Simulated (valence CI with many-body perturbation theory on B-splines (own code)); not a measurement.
# E1 line list for Pa⁷⁶⁺

Calculated by relativistic CI+MBPT: five valence electrons over a frozen Dirac-Fock core [Ne], radial functions for each j: 11 s, 11 p, 10 d, 8 f, 5 g, 2 h, with the one-electron correlation potential Σ1 (screened to all orders), the two-electron term Σ2, the three-electron term Σ3, Breit, model QED; selected single and double excitations, second order for the rest, scaled by the run's own slope (own B-spline code, finite nucleus).

No measured spectrum was set against this ion. As an estimate, large intervals hold to a few tenths of a per cent, small ones and those within an open d or f shell to about a per cent. Among the levels kept, up to 3300 cm⁻¹ of a level comes from second order outside the variational space, and about a tenth of that is noise between levels of different J, which matters for small intervals.

Lines 151 to 200 of 593 in falling wavelength, among levels below 23535 × 10³ cm⁻¹, chosen from the strongest by gf and those to the six lowest levels. Wavelengths and rates use the calculated energies. Electric multipoles are in the length gauge, E1 and E2 with the static RPA response of the core. Weak lines are less certain than strong ones. Lines between different terms over intervals too small for the method are left out, as are lines whose strength nearly cancels. The highest levels of a list are the least certain.

Levels are named by their leading jj configuration (3d3/2^4 stands for four electrons in 3d with j = 3/2), which in mixed levels can hold well under half, so a name can repeat and another be missing. Letters in brackets count levels of one name in rising energy.

```tsv
λ vac (nm)	Upper	Lower	A (s⁻¹)	S (a.u.)
2.309	(3s^2 3p3/2 3d3/2 3d5/2) J=3/2 [c]	(3s^2 3p3/2^2 3d3/2) J=3/2 [b]	1.88e+11	4.58e-03
2.307	(3s 3p1/2^2 3d5/2^2) J=5/2	(3s 3p1/2^2 3p3/2 3d5/2) J=3/2 [a]	1.73e+11	6.31e-03
2.306	(3s 3p1/2 3p3/2^2 3d5/2) J=3/2 [a]	(3s 3p1/2 3p3/2^3) J=3/2 [a]	6.79e+11	1.64e-02
2.305	(3s^2 3p1/2 3d3/2 3d5/2) J=3/2 [b]	(3s^2 3p1/2 3p3/2 3d3/2) J=1/2 [b]	6.21e+11	1.50e-02
2.304	(3s 3p1/2^2 3d3/2 3d5/2) J=5/2 [a]	(3s 3p1/2^2 3p3/2 3d3/2) J=3/2 [a]	6.40e+11	2.32e-02
2.303	(3s 3p1/2^2 3p3/2 3d5/2) J=7/2 [a]	(3s 3p1/2^2 3p3/2^2) J=5/2	8.51e+11	4.10e-02
2.301	(3s^2 3p1/2 3d3/2 3d5/2) J=3/2 [a]	(3s^2 3p1/2 3p3/2 3d3/2) J=3/2 [a]	5.20e+11	1.25e-02
2.300	(3s 3p1/2^2 3p3/2 3d5/2) J=3/2 [b]	(3s 3p1/2^2 3p3/2^2) J=1/2	6.37e+11	1.53e-02
2.300	(3s^2 3p1/2 3d3/2 3d5/2) J=5/2 [a]	(3s^2 3p1/2 3p3/2 3d3/2) J=5/2 [a]	3.53e+11	1.27e-02
2.299	(3s 3p1/2 3p3/2^2 3d5/2) J=3/2 [d]	(3s 3p1/2 3p3/2^3) J=3/2 [b]	9.79e+11	2.35e-02
2.293	(3s^2 3p1/2 3d3/2 3d5/2) J=3/2 [a]	(3s^2 3p1/2 3p3/2 3d3/2) J=1/2 [a]	3.43e+11	8.17e-03
2.292	(3s 3p1/2 3p3/2^2 3d5/2) J=5/2 [b]	(3s 3p1/2 3p3/2^3) J=3/2 [a]	6.30e+11	2.25e-02
2.291	(3s 3p1/2 3p3/2^2 3d5/2) J=5/2 [d]	(3s 3p1/2 3p3/2^3) J=5/2	7.74e+11	2.76e-02
2.291	(3s^2 3p1/2 3p3/2 3d5/2) J=7/2 [b]	(3s^2 3p1/2 3p3/2^2) J=5/2	1.41e+12	6.68e-02
2.288	(3s 3p1/2^2 3p3/2 3d5/2) J=5/2 [b]	(3s 3p1/2^2 3p3/2^2) J=3/2	1.14e+12	4.03e-02
2.287	(3s^2 3p3/2 3d3/2 3d5/2) J=1/2 [b]	(3s^2 3p3/2^2 3d3/2) J=3/2 [b]	1.02e+12	1.21e-02
2.285	(3s^2 3p3/2 3d3/2 3d5/2) J=5/2 [d]	(3s^2 3p3/2^2 3d3/2) J=3/2 [b]	8.89e+11	3.14e-02
2.285	(3s 3p1/2^2 3d5/2^2) J=1/2	(3s 3p1/2^2 3p3/2 3d5/2) J=3/2 [b]	1.01e+12	1.19e-02
2.284	(3s 3p1/2^2 3d5/2^2) J=5/2	(3s 3p1/2^2 3p3/2 3d5/2) J=7/2 [a]	1.72e+11	6.09e-03
2.283	(3s^2 3p1/2 3d5/2^2) J=1/2	(3s^2 3p1/2 3p3/2 3d5/2) J=1/2	5.73e+11	6.73e-03
2.280	(3s 3p1/2^2 3d3/2 3d5/2) J=3/2 [a]	(3s 3p1/2^2 3p3/2 3d3/2) J=1/2 [a]	5.82e+11	1.36e-02
2.279	(3s 3p1/2^2 3d3/2 3d5/2) J=9/2	(3s 3p1/2^2 3p3/2 3d3/2) J=7/2	8.16e+11	4.77e-02
2.276	(3s^2 3p1/2 3d3/2 3d5/2) J=1/2	(3s^2 3p1/2 3p3/2 3d3/2) J=1/2 [a]	8.50e+11	9.88e-03
2.276	(3s^2 3p3/2^2 3d5/2) J=3/2	(3s^2 3p3/2^3) J=3/2	1.52e+12	3.53e-02
2.274	(3s^2 3p1/2 3d5/2^2) J=9/2	(3s^2 3p1/2 3p3/2 3d5/2) J=9/2	4.40e+11	2.55e-02
2.271	(3s^2 3p3/2 3d3/2 3d5/2) J=5/2 [c]	(3s^2 3p3/2^2 3d3/2) J=3/2 [a]	1.08e+12	3.76e-02
2.270	(3s^2 3p1/2 3d3/2 3d5/2) J=7/2 [b]	(3s^2 3p1/2 3p3/2 3d3/2) J=5/2 [b]	9.30e+11	4.30e-02
2.268	(3s 3p1/2 3p3/2^2 3d5/2) J=3/2 [e]	(3s 3p1/2 3p3/2^3) J=3/2 [b]	2.22e+11	5.10e-03
2.267	(3s 3p1/2 3p3/2^2 3d5/2) J=5/2 [f]	(3s 3p1/2 3p3/2^3) J=3/2 [b]	1.50e+12	5.17e-02
2.267	(3s^2 3p1/2 3d5/2^2) J=1/2	(3s^2 3p1/2 3p3/2 3d5/2) J=3/2 [b]	1.52e+12	1.75e-02
2.265	(3s^2 3p3/2 3d3/2 3d5/2) J=7/2 [c]	(3s^2 3p3/2^2 3d3/2) J=5/2	1.48e+12	6.77e-02
2.264	(3s 3p1/2^2 3d3/2 3d5/2) J=3/2 [a]	(3s 3p1/2^2 3p3/2 3d3/2) J=3/2 [a]	1.99e+11	4.56e-03
2.262	(3s 3p1/2 3p3/2^2 3d5/2) J=7/2 [e]	(3s 3p1/2 3p3/2^3) J=5/2	1.49e+12	6.81e-02
2.261	(3s 3p1/2^2 3d5/2^2) J=1/2	(3s 3p1/2^2 3p3/2 3d5/2) J=1/2	5.20e+11	5.93e-03
2.260	(3s^2 3p1/2 3d5/2^2) J=3/2	(3s^2 3p1/2 3p3/2 3d5/2) J=5/2 [a]	2.86e+11	6.52e-03
2.253	(3s 3p1/2 3p3/2^2 3d5/2) J=3/2 [e]	(3s 3p1/2 3p3/2^3) J=1/2	1.49e+12	3.36e-02
2.253	(3s 3p1/2 3p3/2^2 3d5/2) J=3/2 [b]	(3s 3p1/2 3p3/2^3) J=3/2 [a]	6.26e+11	1.41e-02
2.251	(3s^2 3p1/2 3d5/2^2) J=5/2	(3s^2 3p1/2 3p3/2 3d5/2) J=5/2 [a]	1.02e+12	3.44e-02
2.249	(3s^2 3p1/2 3p3/2 3d5/2) J=5/2 [b]	(3s^2 3p1/2 3p3/2^2) J=3/2	1.49e+12	5.01e-02
2.249	(3s^2 3p3/2^2 3d5/2) J=5/2 [b]	(3s^2 3p3/2^3) J=3/2	2.11e+12	7.11e-02
2.248	(3s 3p1/2^2 3d5/2^2) J=5/2	(3s 3p1/2^2 3p3/2 3d5/2) J=5/2 [a]	9.85e+11	3.32e-02
2.247	(3s^2 3p3/2 3d3/2 3d5/2) J=3/2 [c]	(3s^2 3p3/2^2 3d3/2) J=1/2	1.10e+12	2.47e-02
2.246	(3s 3p1/2 3p3/2^2 3d5/2) J=5/2 [e]	(3s 3p1/2 3p3/2^3) J=5/2	6.24e+11	2.09e-02
2.243	(3s^2 3p1/2 3p3/2 3d5/2) J=3/2 [b]	(3s^2 3p1/2 3p3/2^2) J=5/2	1.40e+11	3.11e-03
2.242	(3s^2 3p1/2 3d5/2^2) J=3/2	(3s^2 3p1/2 3p3/2 3d5/2) J=3/2 [a]	1.18e+12	2.63e-02
2.241	(3s 3p1/2^2 3d5/2^2) J=3/2	(3s 3p1/2^2 3p3/2 3d5/2) J=3/2 [a]	6.19e+11	1.38e-02
2.234	(3s 3p1/2^2 3d3/2 3d5/2) J=7/2 [b]	(3s 3p1/2^2 3p3/2 3d3/2) J=7/2	1.09e+11	4.80e-03
2.233	(3s^2 3p3/2 3d3/2 3d5/2) J=3/2 [c]	(3s^2 3p3/2^2 3d3/2) J=3/2 [a]	5.52e+11	1.21e-02
2.233	(3s^2 3p3/2 3d3/2 3d5/2) J=5/2 [c]	(3s^2 3p3/2^2 3d3/2) J=5/2	4.99e+11	1.64e-02
2.230	(3s 3p1/2^2 3d5/2^2) J=9/2	(3s 3p1/2^2 3p3/2 3d5/2) J=9/2	4.24e+11	2.32e-02
```

Cost: the run behind this needed 2.6 min of wall time on one thread of Arm Neoverse V1. The host was shared, so the time is rough.
